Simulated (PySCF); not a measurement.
Species: C8H13NSn.
Bonds: C1–Sn2, Sn2–C3, Sn2–C4, Sn2–C5, C5–C6 (aromatic), C6–C7 (aromatic), C7–C8 (aromatic), C8–N9 (aromatic), N9–C10 (aromatic), C5–C10 (aromatic). Hydrogens: H11, H12, H13 on C1; H14, H15, H16 on C3; H17, H18, H19 on C4; H20 on C6; H21 on C7; H22 on C8; H23 on C10.

Method used: PySCF, PBE0-D3(BJ)/def2-SVP geometry optimisation, gas phase, def2 core potentials past Kr.

How far are the bound atoms from Sn2?

4 atoms: C4 2.152 Å, C1 2.153 Å, C3 2.154 Å, C5 2.156 Å. The nearest atom not counted as bound is H18, at 2.73 Å (others tie with it).

List the angles at Sn2.

```csv
angle,degrees,distance of the outer atoms (Å)
C1–Sn2–C4,111.6,3.56
C1–Sn2–C3,110.2,3.53
C3–Sn2–C4,110.1,3.53
C3–Sn2–C5,108.9,3.51
C4–Sn2–C5,108.4,3.49
C1–Sn2–C5,107.5,3.48
```

What is the shape at Sn2?

Tetrahedral: angles from 107.5° to 111.6°; τ4 = (360° − α − β)/141° = 0.98 with α and β the two widest (0 for a square, 1 for a tetrahedron).

What are the other bond lengths?

C5–C6 1.400 Å; C6–C7 1.393 Å; C7–C8 1.394 Å; C8–N9 1.330 Å; N9–C10 1.331 Å; C5–C10 1.402 Å. (A selection.)

Give some angles away from the centre.

Sn2–C5–C6 122.2°, Sn2–C5–C10 121.4°, C6–C5–C10 116.4°, C5–C6–C7 119.7°, C6–C7–C8 118.3°, C7–C8–N9 123.3°, C8–N9–C10 117.7°, C5–C10–N9 124.7°.

What are the rotational constants (commonest isotopes, rigid rotor)?

A = 1721, B = 525.5, C = 481.5 MHz: a near-prolate asymmetric top.

Point group: C1 (no symmetry element, even within 0.4 Å). Charge 0, singlet. No PBE0-D3(BJ)/def2-SVP frequencies stand behind this structure, so it isn't proved a minimum.

Conformer computed: `[CH3:1][Sn:2]([CH3:3])([CH3:4])[c:5]1[cH:6][cH:7][cH:8][n:9][cH:10]1`: C1–Sn2–C5–C6 -27°.

The PBE0-D3(BJ)/def2-SVP geometry optimisation behind this (23 atoms in its input) needed 3.6 min of wall time on one thread of Arm Neoverse V2, with a peak memory of 1.1 GiB. The host was shared with other jobs.
